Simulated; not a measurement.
**Ligand exchange: C3H7Br + InH2F → C3H7F + InH2Br**

Species: C3H7Br (2-bromopropane) `CC(C)Br`, singlet; InH2F `[F][InH2]`, singlet; C3H7F `CC(C)F`, singlet; InH2Br `[Br][InH2]`, singlet. The partners trade Br for F: C–Br and In–F bonds give way to C–F and In–Br.

Shapes, held fixed at every level: PBE0-D4/def2-TZVP. Programs: an electronic-structure code. The zero-point and thermal change to 298 K, harmonic and unscaled (PBE0-D4/def2-TZVP), is +2.2 kJ/mol.

(1) Estimate ΔH(298 K) of this reaction.

Answers

(1) The highest level, CCSD(T)/def2-TZVPP, gives ΔH(298 K) = -47.7 kJ/mol; the levels span -81.5 to -47.7. The column of differences is taken from that level and isn't an error. No measured value is set beside it here. For atoms past krypton def2 sets carry core potentials with scalar relativity. Relativity is left out for Br unless named. Correlated rows may include outer-core shells of Br, In, which these sets cover unevenly.

| level | kind | ΔH(298 K) (kJ/mol) | less CCSD(T)/def2-TZVPP |
| --- | --- | --- | --- |
| HF/def2-TZVPP | Hartree–Fock | -81.5 | -33.8 |
| BHLYP-D4/def2-TZVPP | global hybrid | -62.9 | -15.2 |
| PBE0-D4/def2-TZVPP | global hybrid | -55.6 | -7.9 |
| wB97M-V/def2-TZVPP | range-separated hybrid | -53.6 | -5.9 |
| MP2/def2-SVP | perturbation theory | -55.4 | -7.7 |
| CCSD/def2-SVP | coupled cluster or CI | -67.9 | -20.2 |
| CCSD/def2-TZVPP | coupled cluster or CI | -52.8 | -5.1 |
| CCSD(T)/def2-TZVPP | coupled cluster or CI | -47.7 | 0.0 |

Time and hardware: 24 timed runs behind this (inputs of 4 to 11 atoms) took 0.7 s to 3.1 min of wall time each (median 3.8 s), on 2 to 4 threads of Arm Neoverse V1 or Intel Xeon Platinum 8259CL (where recorded). Of these: PBE0-D4/def2-TZVPP single point (4 runs), 0.9 to 3 s each; PBE0-D4/def2-TZVP vibrational analysis (4 runs), 12 s to 2.5 min each. Each time covers all that its run computed. Some hosts were shared with other jobs. The program was a development build.
